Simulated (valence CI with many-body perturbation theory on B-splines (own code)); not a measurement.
Values are calculated unless marked as measured or tabulated.
Rb³¹⁺: what the settings do

Method: relativistic CI+MBPT: four valence electrons over a frozen Dirac-Fock core [He], a basis of 6 s, 6 p, 5 d, 3 f, 1 g functions for each j, with the one-electron correlation potential Σ1 (screened to all orders), the two-electron term Σ2, the three-electron term Σ3, Breit, model QED; selected single and double excitations, second order for the rest, scaled by the run's own slope (own B-spline code, finite nucleus).

The last digits are not significant, and no measured levels were compared; by estimate large intervals hold to a few tenths of a per cent, small ones and those within an open d or f shell to about a per cent.

The reference run has the lowest level (2s^2 2p1/2^2) J=0 and an ionisation energy of 3821.43 eV. Its largest variational space holds 11508 state functions.

Levels are named by their leading jj configuration (3d3/2^4 stands for four electrons in 3d with j = 3/2), which in mixed levels can hold well under half, so a name can repeat and another be missing. Letters in brackets count levels of one name in rising energy.

Changed runs:
A. correlating orbitals by l 3 3 3 2 1 → 2 5 2 4 1
B. Breit term on → off
C. size limit of the variational space 10000 → 6000; hole-hole ladder in Σ2 on → off
D. factor on the speed of light 1 → 0.9 (bad on purpose)

Excitation energies of the reference run in cm⁻¹, and shifts in cm⁻¹:

| Level | Reference | A | B | C | D |
| --- | --- | --- | --- | --- | --- |
| (2s^2 2p1/2 2p3/2) J=1 | 453671 | +4.2 | +11921 | -33 | +130439 |
| (2s^2 2p1/2 2p3/2) J=2 | 538859 | -18 | +19696 | -32 | +130917 |
| (2s^2 2p3/2^2) J=2 | 1053510 | -17 | +27852 | -38 | +261670 |
| (2s^2 2p3/2^2) J=0 | 1252890 | -18 | +20278 | +66 | +264758 |
| (2s 2p1/2^2 2p3/2) J=2 | 1272030 | -62 | +7442 | -116 | +175726 |
| (2s 2p1/2^2 2p3/2) J=1 | 1633180 | -68 | +2196 | -100 | +164465 |
| (2s 2p1/2 2p3/2^2) J=2 [a] | 1790160 | -70 | +11052 | -127 | +262022 |
| (2s 2p1/2 2p3/2^2) J=3 | 1932770 | -88 | +24079 | -144 | +277845 |
| (2s 2p1/2 2p3/2^2) J=0 | 2109220 | -69 | +8324 | -34 | +282157 |
| (2s 2p1/2 2p3/2^2) J=1 [a] | 2159390 | -62 | +12993 | -89 | +289928 |
| (2s 2p1/2 2p3/2^2) J=2 [b] | 2226730 | -67 | +19823 | -122 | +290363 |
| (2s 2p1/2 2p3/2^2) J=1 [b] | 2307260 | -36 | +11363 | -86 | +271432 |
| Ionisation energy (eV) | 3821.43 | -0.0041 | +3.68 | -0.005 | +17.85 |

Time and hardware: 5 timed runs behind this took 7.5 to 12 s of wall time each (median 11 s), on one thread of Arm Neoverse V1. The hosts were shared with other jobs.
